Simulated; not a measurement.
Reaction (redistribution): `OC(F)(S)[SiH2]Cl` + `CCO[SiH3]` → `CCO[SiH2]Cl` + `OC(F)([SiH3])S`

Gas-phase electronic energies from the program, PBE0-D4/def2-TZVP geometries. CBS: MP2 limit from def2 TZ/QZ plus the TZ coupled-cluster correction, frozen cores. DFT in def2-TZVPP. B3LYP here is the variant with VWN-RPA as its local correlation; programs differ in this. One conformer a species, not always the lowest.

Is it downhill or uphill in electronic energy at CCSD(T)/CBS, and by how much? (An estimate is asked.)

The program gave: Downhill: ΔE = -25.9 kJ/mol.

What do these levels give: PBE-D4, B3LYP-D4, ωB97X-V, SCS-MP2/def2-TZVPP, SCS-MP2/def2-QZVPP, CCSD/CBS(def2)? (Estimate.)

The calculation gave: PBE-D4 -24.3, B3LYP-D4 -25.4, ωB97X-V -24.4, SCS-MP2/def2-TZVPP -25.2, SCS-MP2/def2-QZVPP -25.5, CCSD/CBS(def2) -26.3 kJ/mol.

Largest T1 diagnostic among the species: 0.013.

In def2-TZVPP, CCSD(T) changes the Hartree–Fock value by +3.7 kJ/mol (the triples alone add +0.4 kJ/mol) and MP2 changes it by +4.5 kJ/mol.

Wall-clock times of runs on species here (10 to 12 atoms): PBE-D4/def2-TZVPP single point (4 runs), 2 to 4.7 s each; PBE0-D4/def2-TZVP vibrational analysis (2 runs), 2 to 5.1 min each. They ran on 4 threads of various Arm Neoverse processors. The hosts were shared, so the times are rough. The program was a development build.
